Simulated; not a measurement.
Start from `C[O][Mg][CH3]` and change one element to get `C[O][Zn][CH3]`.

PBE0-D4/def2-TZVP geometries, multiplicity 1. Each molecule was computed in one conformer, which needn't be the lowest.

Scalar relativity is left out up to krypton.

```json
{"property": "HOMO–LUMO gap (B3LYP/def2-TZVPP) / eV", "`C[O][Mg][CH3]`": "5.74"}
{"property": "HOMO energy (PBE0/def2-TZVPP) / eV", "`C[O][Mg][CH3]`": "-6.97"}
{"property": "HOMO–LUMO gap (PBE0/def2-TZVPP) / eV", "`C[O][Mg][CH3]`": "6.23"}
{"property": "LUMO energy (PBE0/def2-TZVPP) / eV", "`C[O][Mg][CH3]`": "-0.74"}
{"property": "LUMO energy (B3LYP/def2-TZVPP) / eV", "`C[O][Mg][CH3]`": "-1.02"}
{"property": "LUMO energy (ωB97M-V/def2-TZVPP) / eV", "`C[O][Mg][CH3]`": "0.41"}
```

What does the change do to each property? (An estimate is asked.)

Computed: 
| property | `C[O][Zn][CH3]` | shift |
| --- | --- | --- |
| HOMO–LUMO gap (B3LYP/def2-TZVPP) / eV | 6.33 | 0.59 |
| HOMO energy (PBE0/def2-TZVPP) / eV | -7.10 | -0.13 |
| HOMO–LUMO gap (PBE0/def2-TZVPP) / eV | 6.85 | 0.62 |
| LUMO energy (PBE0/def2-TZVPP) / eV | -0.25 | 0.49 |
| LUMO energy (B3LYP/def2-TZVPP) / eV | -0.55 | 0.47 |
| LUMO energy (ωB97M-V/def2-TZVPP) / eV | 1.07 | 0.66 |

With PBE0 the HOMO falls by 0.13 eV and the LUMO rises by 0.49 eV, so the gap widens by about 0.62 eV. PBE moves the HOMO by -0.14 eV and ωB97M-V by -0.11 eV.

B3LYP here is the variant with VWN-RPA as its local correlation; programs differ in this.

Positive LUMOs are unbound, so they and the gaps depend on the basis.

Wall-clock times of runs on species here (10 atoms): PBE0-D4/def2-TZVPP single point (2 runs), 3.2 to 9 s each on 2 threads; PBE0-D4/def2-TZVP vibrational analysis (2 runs), 92 s to 2.4 min each on 2 threads, plus one NVIDIA H100 GPU for one of the runs. The processor was AMD EPYC 7R13 (where recorded). Some hosts and some GPUs were shared with other jobs. The program was a development build.
